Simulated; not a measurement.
A further run on cis-MoO2(S2COMe)2 (C4H6MoO4S4).

```yaml
crystal:
  periodic: [false, false, false]
  atoms:
    - {symbol: Mo, position_ang: [0.606927, -0.295593, 2.003671]}
    - {symbol: O, position_ang: [-0.151557, -0.600961, 3.495583]}
    - {symbol: O, position_ang: [2.221688, 0.153943, 2.315922]}
    - {symbol: S, position_ang: [-1.795275, -0.262626, 0.714256]}
    - {symbol: C, position_ang: [-1.522312, 1.400794, 0.697674]}
    - {symbol: O, position_ang: [-2.439910, 2.208316, 0.183275]}
    - {symbol: C, position_ang: [-2.219426, 3.627503, 0.192485]}
    - {symbol: S, position_ang: [-0.025706, 2.016675, 1.340076]}
    - {symbol: H, position_ang: [-3.129673, 4.075214, -0.243250]}
    - {symbol: H, position_ang: [-2.069939, 3.990684, 1.229965]}
    - {symbol: H, position_ang: [-1.332292, 3.888413, -0.420164]}
    - {symbol: S, position_ang: [0.629908, -2.666468, 1.321223]}
    - {symbol: C, position_ang: [1.140196, -2.204729, -0.275334]}
    - {symbol: O, position_ang: [1.369954, -3.219203, -1.098290]}
    - {symbol: C, position_ang: [1.780662, -2.930772, -2.443956]}
    - {symbol: S, position_ang: [1.287731, -0.573433, -0.673448]}
    - {symbol: H, position_ang: [1.906394, -3.912090, -2.934058]}
    - {symbol: H, position_ang: [1.007036, -2.328730, -2.963125]}
    - {symbol: H, position_ang: [2.735605, -2.366927, -2.442485]}
basis:
  gaussian: {orbitals: def2-TZVP, fitting: {mean_field: def2-universal-jkfit}}
hamiltonian: {xc: {name: B3LYP}, dispersion: d4, pseudopotentials: {relativity: scalar}}
scf: {omitted_lower_state_checks: [starts]}
```

```sh
$ dft run in.yaml --threads 2 --pin off --events-out ev --progress --plain --max-ram 32768MiB --backend cuda --devices 0, --max-vram 18GiB
```

Output, abridged:

```
Functional definition: B3LYP
1483 factors; integrals over basis functions are off by at most 1.2e0 eV
mean field evaluation 1: about -57732.1432 eV, gradient 1.2e2 eV
mean field evaluation 2: about -57398.9242 eV, gradient 3.8e2 eV
mean field evaluation 4: about -57751.5602 eV, gradient 5.0e1 eV
mean field evaluation 8: about -57756.3876 eV, gradient 3.0e0 eV
mean field evaluation 16: about -57756.4052 eV, gradient 1.9e-3 eV
mean field -57756.40518439 eV, -2122.5087418290 hartree, gradient 3.1e-5 eV, S^2 0.000000; 0 other end points of the search recorded, 0 dependent functions left out
reference -57756.40560387 eV, -2122.5087572443 hartree; 70, 70 occupied and 402, 402 virtual orbitals, 1483 factors
Total energy: -57757.92143756 eV, -2122.5644631052 hartree
Relativity: scalar
Checks for a lower state left out: starts
```

It took 7.5 s on 2 threads of AMD EPYC 7R13 on a shared host and a share (18 GiB) of an NVIDIA H100 80GB HBM3, peak host memory 0.98 GiB.

In the def2 sets Mo takes a core potential; there is no spin–orbit coupling. B3LYP takes the VWN-RPA correlation. The restricted singlet is unstable towards broken spin symmetry in Hartree–Fock (as tested in another run); at RKS B3LYP-D4/def2-TZVP this wasn't settled.
